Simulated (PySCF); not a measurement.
# Lu(III) with different ligands

Computed with PySCF 2.14.0, PBE0, def2-SVP on the ligands, density fitting, scalar-relativistic core potentials, no spin-orbit coupling, vacuum. The metal has lcecp-1-SVP with ECP60. Each complex is relaxed within the symmetry of a template of the same shape. Distances are means of the shortest metal–ligand contacts, charges and spins Mulliken's; removal energies are rigid, with the ligand's formal charge and no counterpoise, so too large; for an anion taken off a cation in vacuum most of it is the attraction of opposite charges, and multiply charged cations can part far more cheaply with an electron moved from ligand to metal. lcecp potentials hold a fixed number of 4f electrons in the core, out of states, spins and gaps. Ligands: NC cyanide bound by N.

```json
{"complex": "[LuCl2]+", "point group": "C2v", "M–first ligand (Å)": "2.324", "charge on M (e)": "1.24", "removal of one first-named ligand (eV)": "15.28", "strongest infrared band, degenerate modes summed (cm⁻¹)": "407", "unstable modes (below −25 cm⁻¹)": "0"}
{"complex": "[Lu(OH)2]+", "point group": "C2v", "M–first ligand (Å)": "1.914", "charge on M (e)": "1.35", "removal of one first-named ligand (eV)": "18.20", "strongest infrared band, degenerate modes summed (cm⁻¹)": "–", "unstable modes (below −25 cm⁻¹)": "0"}
{"complex": "[LuH2]+", "point group": "C2v", "M–first ligand (Å)": "1.866", "charge on M (e)": "1.18", "removal of one first-named ligand (eV)": "16.22", "strongest infrared band, degenerate modes summed (cm⁻¹)": "1692", "unstable modes (below −25 cm⁻¹)": "0"}
{"complex": "[LuBr2]+", "point group": "C2v", "M–first ligand (Å)": "2.472", "charge on M (e)": "1.21", "removal of one first-named ligand (eV)": "14.19", "strongest infrared band, degenerate modes summed (cm⁻¹)": "278", "unstable modes (below −25 cm⁻¹)": "0"}
{"complex": "[Lu(CN)2]+", "point group": "C2v", "M–first ligand (Å)": "2.198", "charge on M (e)": "1.53", "removal of one first-named ligand (eV)": "14.16", "strongest infrared band, degenerate modes summed (cm⁻¹)": "2278", "unstable modes (below −25 cm⁻¹)": "0"}
{"complex": "[Lu(NC)2]+", "point group": "C2v", "M–first ligand (Å)": "2.053", "charge on M (e)": "1.52", "removal of one first-named ligand (eV)": "14.35", "strongest infrared band, degenerate modes summed (cm⁻¹)": "2063", "unstable modes (below −25 cm⁻¹)": "0"}
```

Problem. What does the calculation give for [Lu(NH2)2]+?

Solution. point group: C2v, M–first ligand (Å): 2.026, charge on M (e): 1.16, removal of one first-named ligand (eV): 17.58, strongest infrared band, degenerate modes summed (cm⁻¹): 620, unstable modes (below −25 cm⁻¹): 0.
```xyz
7

Lu    0.0000    0.0000   -0.2595
N     1.6067    0.1627    0.9632
H     1.5336    0.1701    1.9828
H     2.6011    0.2528    0.7471
N    -1.6067   -0.1627    0.9632
H    -1.5336   -0.1701    1.9828
H    -2.6011   -0.2528    0.7471
```

Moved off a saddle point of the template and relaxed again: [Lu(NH2)2]+. One start shape was tried for each, so a minimum needn't be the lowest isomer.

Cost: 28 timed runs behind this (inputs of 3 to 7 atoms) took 0.1 to 68 s of wall time each (median 8.2 s), on 2 threads of various Arm Neoverse and Intel Xeon processors. The hosts were shared with other jobs, which can slow a run.
